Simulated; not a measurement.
Reaction (ligand exchange at the In–C bond): `C[CH](F)[InH2]` + `C[SeH]` → `C[Se][InH2]` + `CCF`

Isolated molecules relaxed with PBE0-D4/def2-TZVP; ΔE leaves out vibrations. CBS: MP2 limit from def2 TZ/QZ plus the TZ coupled-cluster correction, frozen cores. DFT in def2-TZVPP. B3LYP here is the variant with VWN-RPA as its local correlation; programs differ in this. HSE06 is defined as in plane-wave codes. Elements past krypton have def2 core potentials. For In, Se outer-core shells are correlated without core-valence functions, which leaves a few kJ/mol of doubt a bond. Scalar relativity is left out up to krypton.

`C[CH](F)[InH2]`:

```xyz
10

C     0.979   -0.875   -0.445
C    -0.203   -0.499    0.404
F     0.217   -0.398    1.750
In   -1.089    1.479    0.040
H     1.435   -1.807   -0.094
H     1.746   -0.097   -0.441
H     0.658   -1.026   -1.480
H    -0.956   -1.292    0.385
H    -0.004    2.769   -0.343
H    -2.784    1.746    0.226
```

`C[SeH]`:

```xyz
6

C    -0.105   -0.410    0.345
Se    0.970    0.591   -0.936
H    -0.311    0.193    1.226
H     0.496   -1.272    0.631
H    -1.028   -0.753   -0.116
H    -0.023    1.651   -1.149
```

`C[Se][InH2]`:

```xyz
8

C    -0.747    0.952   -0.906
Se   -0.858    0.550    1.012
In    0.916   -1.190    1.198
H    -0.517    2.009   -1.022
H     0.028    0.354   -1.382
H    -1.711    0.731   -1.359
H     1.702   -1.544   -0.289
H     1.187   -1.863    2.749
```

`CCF`:

```xyz
8

C     0.704   -0.216    0.224
C    -0.642    0.264   -0.246
F    -1.631   -0.614    0.167
H     1.481    0.478   -0.103
H     0.928   -1.202   -0.187
H     0.734   -0.277    1.314
H    -0.690    0.320   -1.337
H    -0.884    1.248    0.167
```

Is it downhill or uphill in electronic energy at CCSD(T)/CBS, and by how much? (Estimate.)

The program gave: Downhill: ΔE = -165.3 kJ/mol.

What do these levels give: revPBE-D4, r2SCAN-D4, B3LYP-D4, r2SCANh-D4, HSE06-D4, PBE-QIDH, BLYP, PBE0, MP2/def2-SVP, CCSD/def2-SVP, SCS-MP2/def2-TZVPP, HF/CBS(def2)? (An estimate is asked.)

Computed: revPBE-D4 -154.8, r2SCAN-D4 -164.7, B3LYP-D4 -162.3, r2SCANh-D4 -166.9, HSE06-D4 -166.0, PBE-QIDH -169.7, BLYP -156.8, PBE0 -165.7, MP2/def2-SVP -168.5, CCSD/def2-SVP -163.8, SCS-MP2/def2-TZVPP -163.3, HF/CBS(def2) -178.0 kJ/mol.

Largest T1 diagnostic among the species: 0.013.

In def2-TZVPP, CCSD(T) changes the Hartree–Fock value by +18.4 kJ/mol (the triples alone add +1.1 kJ/mol) and MP2 changes it by +12.2 kJ/mol. From BLYP to BHLYP (50 % exact exchange), in def2-TZVPP and without D4, ΔE moves by −13.4 kJ/mol.

Wall times of runs on species here (6 to 10 atoms): HSE06-D4/def2-TZVPP single point, 1.7 s on 2 threads; PBE-D4/def2-TZVPP single point (4 runs), 1.6 to 10 s each on 2 to 4 threads; B3LYP-D4/def2-TZVPP single point (4 runs), 2 to 21 s each on 2 to 4 threads; r2SCAN-D4/def2-TZVPP single point (4 runs), 3 to 18 s each on 2 to 4 threads; PBE0-D4/def2-TZVP relaxation (4 runs), 9.5 s to 6.5 min each on 2 to 4 threads; PBE0-D4/def2-TZVP vibrational analysis (4 runs), 30 s to 7.5 min each on 2 to 4 threads. They ran on AMD EPYC or Arm Neoverse V1 (where recorded). Some hosts were shared, so the times are rough. The program was a development build.
